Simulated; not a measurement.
## Two structures, one formula

Two relaxed structures of C3H5Si (charge +1), closed shell (PBE0-D4/def2-TZVP; forces vanish, vibrations not checked).

A:

| atom | x (Å) | y (Å) | z (Å) |
| --- | --- | --- | --- |
| C1 | -0.0440 | 1.2592 | -1.0144 |
| Si2 | -0.4668 | -1.4488 | 0.5990 |
| C3 | 0.9134 | 1.3350 | -0.0765 |
| C4 | 0.0973 | 0.2315 | -0.1150 |
| H5 | -0.5617 | 1.6808 | -1.8651 |
| H6 | 1.7361 | 1.8627 | 0.3862 |
| H7 | 0.7478 | -2.0469 | 1.1819 |
| H8 | -1.0433 | -2.1810 | -0.5431 |
| H9 | -1.4627 | -1.0061 | 1.5989 |

B:

| atom | x (Å) | y (Å) | z (Å) |
| --- | --- | --- | --- |
| C1 | -0.0347 | 0.9896 | -1.0275 |
| Si2 | -1.1110 | -0.1221 | -1.9231 |
| C3 | 0.3556 | 0.4898 | 0.1759 |
| C4 | -0.0554 | -0.8298 | 0.7067 |
| H5 | 0.3079 | 1.9693 | -1.3525 |
| H6 | 1.0149 | 1.0740 | 0.8177 |
| H7 | 0.8227 | -1.4543 | 0.9011 |
| H8 | -0.7238 | -1.4046 | 0.0392 |
| H9 | -0.5764 | -0.7120 | 1.6626 |

Basis: def2-TZVPP; cores frozen in the correlated methods. B3LYP uses VWN-RPA correlation.

(1) Which structure is lower at CCSD(T), and by how much? (Judge from chemistry; the value comes from the calculation.)

(2) Do the other methods give the same order? (A judgement: the text doesn't fix the answer.)

No T1 diagnostic of these runs exceeds 0.014.

Answers

(1) By the calculation: B, by 0.590 eV (electronic energy, against the other). By their contacts, A is C₃H₅Si ([SiH3][C]1[CH][CH]1), total charge +1 and B is C₃H₅Si ([CH3][CH][CH][Si]), total charge +1.

(2) Computed: Not all: HF gives the other order.

```csv
method,E(B) − E(A) (eV)
PBE-D4,-0.706
r2SCAN-D4,-0.425
PBE0-D4,-0.552
B3LYP-D4,-0.643
wB97M-V,-0.610
HF,0.004
MP2,-0.501
CCSD,-0.543
CCSD(T),-0.590
```

Labels in which every atom is bracketed show which atoms are joined, not bond orders.

For scale, one of the runs: CCSD(T)/def2-TZVPP, 205 basis functions, launched by `dft run in.yaml --threads 2 --pin off --events-out ev --progress --plain --max-ram 4352MiB`. Hardware: 2 CPU threads of an Arm Neoverse V2, shared host. Wall time 56 s; peak host memory 2.6 GiB.
